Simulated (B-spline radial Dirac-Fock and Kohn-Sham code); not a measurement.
The computed values come from a radial atomic solver: multi-electron Dirac-Fock with separately optimised hole states, Breit and Lamb-shift corrections added in first order. Free atoms and ions in their tabulated ground configurations, energies from the vacuum level.

Question: Order these levels by binding energy, lowest first.
A. Tl⁴⁺ 5s
B. Ce⁵⁺ 4d5/2
C. Cl⁵⁺ 2s
D. C⁴⁺ 1s
E. Zr 3p3/2
F. Ta⁵⁺ 4d3/2

Answer: B (180.8 eV), A (194.9 eV), F (311.3 eV), E (342.6 eV), C (370.9 eV), D (390.9 eV).

Question: Order these levels by binding energy, lowest first.
A. Ac²⁺ 1s
B. Bk 1s
C. Th³⁺ 1s
D. Np⁺ 1s
E. At⁴⁺ 1s
F. Po²⁺ 1s

Answer: F (93122.3 eV), E (95772.4 eV), A (106774.3 eV), C (109670.2 eV), D (118676.5 eV), B (131553.4 eV).

Question: Order these levels by binding energy, lowest first.
A. Cf³⁺ 4p1/2
B. Os⁶⁺ 3p3/2
C. Es⁶⁺ 4d3/2
D. Rb³⁺ 2p1/2
E. W⁵⁺ 3d5/2
F. W²⁺ 3p3/2

Answer: C (1133.4 eV), A (1666.9 eV), E (1880.3 eV), D (1910.2 eV), F (2309.8 eV), B (2559.0 eV).

Question: Order these levels by binding energy, lowest first.
A. Tm⁷⁺ 3d5/2
B. As 2s
C. Bh⁷⁺ 4p3/2
D. Cu⁵⁺ 2p3/2
E. Sg⁵⁺ 4d3/2
F. Xe⁶⁺ 3p1/2

Answer: D (1051.1 eV), F (1086.0 eV), E (1403.3 eV), B (1544.4 eV), A (1589.9 eV), C (1843.0 eV).
